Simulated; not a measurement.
Reaction (cleavage of the Si–Si bond): `FC[SiH](F)[SiH3]` + `NBF` → `FBN[SiH3]` + `FC[SiH2]F`

Program: an electronic-structure code. Geometries: PBE0-D4/def2-TZVP. ΔE: electronic, gas phase. CCSD(T)/CBS adds triple-zeta CCSD(T) − MP2 to the extrapolated MP2 energy (def2 sets, frozen cores). This one scheme is used for every species. DFT in def2-TZVPP. HSE06 is defined as in plane-wave codes. Each species was taken in one conformer, which may not be the lowest.

`FC[SiH](F)[SiH3]`:

```xyz
11

F    -0.763    0.466    2.050
C    -1.445   -0.052    0.950
Si   -0.171   -0.833   -0.214
F    -0.974   -1.286   -1.533
Si    1.511    0.699   -0.774
H    -2.178   -0.780    1.312
H    -1.990    0.764    0.465
H     0.388   -2.059    0.415
H     2.322    1.001    0.435
H     2.394    0.121   -1.821
H     0.906    1.957   -1.286
```

`NBF`:

Z-matrix (Å, degrees):
```
N
B 1 1.389
H 1 1.006 2 122.9
H 1 1.004 2 122.4 3 -180.0
F 2 1.337 1 119.2 3 0.0
H 2 1.196 1 121.8 3 -180.0
```

`FBN[SiH3]`:

```xyz
9

F    -1.585   -0.508    1.278
B    -0.436   -1.128    0.982
N     0.430   -0.515    0.070
Si    0.166    1.011   -0.745
H    -0.199   -2.176    1.507
H     1.288   -1.004   -0.134
H    -1.056    0.961   -1.583
H     0.038    2.120    0.231
H     1.354    1.239   -1.606
```

`FC[SiH2]F`:

Z-matrix (Å, degrees):
```
C
Si 1 1.881
F 1 1.389 2 111.3
H 1 1.097 2 109.9 3 -120.2
H 1 1.096 2 111.2 3 121.0
F 2 1.598 1 109.8 3 -69.4
H 2 1.485 1 108.3 3 172.6
H 2 1.481 1 110.8 3 50.0
```

Question: Is it downhill or uphill in electronic energy at CCSD(T)/CBS, and by how much? (Estimate.)

Answer: The calculation gave: Downhill: ΔE = -48.1 kJ/mol.

Question: What do these levels give: HSE06-D4, CAM-B3LYP-D4, LC-ωPBE, CCSD/def2-SVP, SCS-MP2/def2-TZVPP, CCSD/def2-TZVPP? (An estimate is asked.)

Answer: the program gave: HSE06-D4 -31.6, CAM-B3LYP-D4 -47.8, LC-ωPBE -38.7, CCSD/def2-SVP -44.2, SCS-MP2/def2-TZVPP -58.5, CCSD/def2-TZVPP -50.3 kJ/mol.

Largest T1 diagnostic among the species: 0.012.

From BLYP to BHLYP (50 % exact exchange), in def2-TZVPP and without D4, ΔE moves by −13.7 kJ/mol. At CCSD(T), def2-SVP lies +5.3 kJ/mol from the extrapolated value and def2-TZVPP −0.1 kJ/mol.

Wall-clock times of runs on species here (6 to 11 atoms): HSE06-D4/def2-TZVPP single point, 0.55 s on 2 threads; PBE0-D4/def2-TZVPP single point (4 runs), 0.45 to 3.2 s each on 2 to 4 threads; LC-wPBE/def2-TZVPP single point (3 runs), 1.7 to 3 s each on 2 to 4 threads; B3LYP-D4/def2-TZVPP single point (4 runs), 0.6 to 4.9 s each on 2 to 4 threads; PBE0-D4/def2-TZVP relaxation (4 runs), 3 to 54 s each on 2 to 4 threads; PBE0-D4/def2-TZVP vibrational analysis (4 runs), 11 s to 2.6 min each on 2 to 4 threads. They ran on various Arm Neoverse and Intel Xeon processors (where recorded). Some hosts were shared with other jobs. The program was a development build.
